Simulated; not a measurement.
Reactions of `[AsH2][SiH]1CO1`.

Calculated with an electronic-structure code (gas phase, PBE0-D4/def2-TZVP geometries, no zero-point term in ΔE). CCSD(T)/CBS adds triple-zeta CCSD(T) − MP2 to the extrapolated MP2 energy (def2 sets, frozen cores). This one scheme is used for every species, atoms too. Functionals use def2-TZVPP. No spin–orbit coupling; open shells (•) take unrestricted orbitals. Spin–orbit coupling would lower the free atoms: a little for C, O, Si. Elements past krypton have def2 core potentials. For As, I, Te outer-core shells are correlated without core-valence functions, so the limit isn't a true one: a few kJ/mol of doubt a bond, and 10 to 20 or more in all where bonds break to atoms. Scalar relativity is left out up to krypton. One conformer a species, not always the lowest.

| reaction | CCSD(T)/CBS(def2) (kcal/mol) |
| --- | --- |
| `[AsH2][SiH]1CO1` + `SS` → `SS[SiH]1CO1` + `[AsH3]` | ? |
| `[AsH2][SiH]1CO1` + `N[SiH3]` → `[SiH3]N[SiH]1CO1` + `[AsH3]` | -12.0 |
| `[AsH2][SiH]1CO1` → As• + C• + 5 H• + O• + Si• | 702.0 |
| `[AsH2][SiH]1CO1` + H₂Te → `[TeH][SiH]1CO1` + `[AsH3]` | -8.5 |
| `[AsH2][SiH]1CO1` + H₂S → `S[SiH]1CO1` + `[AsH3]` | ? |
| `[AsH2][SiH]1CO1` + HCl → `Cl[SiH]1CO1` + `[AsH3]` | -16.2 |
| `[AsH2][SiH]1CO1` + HI → `I[SiH]1CO1` + `[AsH3]` | -13.9 |
| `[AsH2][SiH]1CO1` → `O=C([SiH3])[AsH2]` | 18.1 |

**Question.** Fill in the missing values. (An estimate is asked.)

**Answer.** The calculation gave: `[AsH2][SiH]1CO1` + `SS` → `SS[SiH]1CO1` + `[AsH3]`: -8.5 kcal/mol; `[AsH2][SiH]1CO1` + H₂S → `S[SiH]1CO1` + `[AsH3]`: -7.6 kcal/mol.

Largest T1 diagnostic: 0.015, for `O=C([SiH3])[AsH2]`.

Wall-clock times of runs on species here (2 to 12 atoms): PBE0-D4/def2-TZVPP single point (15 runs), 0.2 to 4.3 s each; PBE0-D4/def2-TZVP vibrational analysis (11 runs), 1.5 s to 2.8 min each; PBE0-D4/def2-TZVP relaxation (15 runs), 0.6 to 50 s each; CCSD(T)/def2-TZVPP single point (15 runs), 0.25 s to 2.6 min each. They ran on 2 to 4 threads of various AMD EPYC, Arm Neoverse and Intel Xeon processors (where recorded). Some hosts were shared with other jobs. The program was a development build.
